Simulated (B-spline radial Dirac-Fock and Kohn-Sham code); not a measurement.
Elastic scattering of 54.9 eV electrons by the Am atom

Level of theory: relativistic (Dirac) partial waves in the static field of the Dirac-Fock atom with Furness-McCarthy exchange, without polarisation or absorption potentials; a radial atomic solver. Below a few hundred eV the neglected polarisation potential matters, most of all at small angles.

Input file task.json (cfg lists n, l and occupation; rrms is the nuclear radius in fm):

```json
{"items": [{
  "Z": 95,
  "q": 0,
  "cfg": [[1, 0, 2], [2, 0, 2], [2, 1, 6], [3, 0, 2], [3, 1, 6], [3, 2, 10], [4, 0, 2], [4, 1, 6], [4, 2, 10], [4, 3, 14], [5, 0, 2], [5, 1, 6], [5, 2, 10], [5, 3, 7], [6, 0, 2], [6, 1, 6], [7, 0, 2]],
  "A": 243,
  "rrms": 5.9048,
  "do": "elastic",
  "energies": [[54.9, 0]],
  "theta": [0, 0.5, 1, 2, 4, 8, 12, 16, 24, 32, 45, 60, 75, 90, 105, 120, 135, 150, 165, 180]
}]}
```

Command: `python xray2_run.py task.json out`

```
θ (°)  dσ/dΩ (a₀²/sr)  Sherman function
    0             182             0.000
  0.5             182             0.000
    1             181             0.001
    2             179             0.002
    4             168             0.004
    8             133             0.009
   12            91.9             0.015
   16            56.6             0.026
   24            17.0             0.061
   32            4.56             0.098
   45           0.886            -0.154
   60          0.0946            -0.853
   75           0.265             0.613
   90           0.191             0.249
  105           0.581            -0.453
  120            1.69            -0.184
  135           0.809            -0.124
  150           0.308             0.090
  165            4.39             0.002
  180            7.68             0.000
```

The total elastic cross section is 49.0 a₀², the first transport cross section 13.7 a₀² and the second, weighted with (3/2) sin²θ, 11.6 a₀². The mean deflection is ⟨1 − cos θ⟩ = 0.280, and 14 % of the collisions scatter beyond 90°.

On this grid of angles the cross section has minima near 60°, 90°, 150°, from interference among the few low partial waves with large phase shifts.

Values without a named source are computed, but for edge energies of neutral atoms, which are taken from tables.
